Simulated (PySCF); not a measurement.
H6Al2O2, singlet, at a GFN2-xTB geometry (such geometries of metal compounds can be far from the true shape); PySCF with TPSS/6-31G*.

Starting point, a job that works:

Input for PySCF:
```python
from pyscf import gto, scf, dft

mol = gto.M(
    atom='''
Al    1.36849275    0.15960870   -0.00757608
Al   -1.36849275   -0.15960870    0.00757608
O    -0.14082210    1.20710104   -0.00662526
H    -0.25166317    2.15721025   -0.01184000
H     2.07444989    0.24945000    1.35586551
H     2.06124104    0.23289984   -1.37876102
O     0.14082210   -1.20710104    0.00662526
H     0.25166317   -2.15721025    0.01184000
H    -2.06124104   -0.23289984    1.37876102
H    -2.07444989   -0.24945000   -1.35586551
''',
    basis='6-31g*',
    verbose=4,
)

mf = dft.RKS(mol)
mf.xc = 'tpss'
mf.kernel()
```

It converges to -639.07092 Eh.

Edit:
```diff
 mf = dft.RKS(mol)
-mf.xc = 'tpss'
+mf.xc = ',tpss'
 mf.kernel()
```

### Question
Predict the outcome of the edited job.

### Answer
A comma was put ahead of the name, which keeps the correlation part alone. The run ends without an error, but with the wrong result: -584.85528 Eh against -639.07092 Eh for the correct input (54.22 Eh). Signs: functional in use ,tpss in place of tpss.

Edit:
```diff
 mf = dft.RKS(mol)
-mf.xc = 'tpss'
+mf.xc = 'tpss,'
 mf.kernel()
```

### Question
What happens when this is run?

### Answer
A comma was put behind the name, which keeps the exchange part alone. The run ends without an error, but with the wrong result: -637.40338 Eh against -639.07092 Eh for the correct input (1046.4 kcal/mol). Signs: functional in use tpss, in place of tpss.
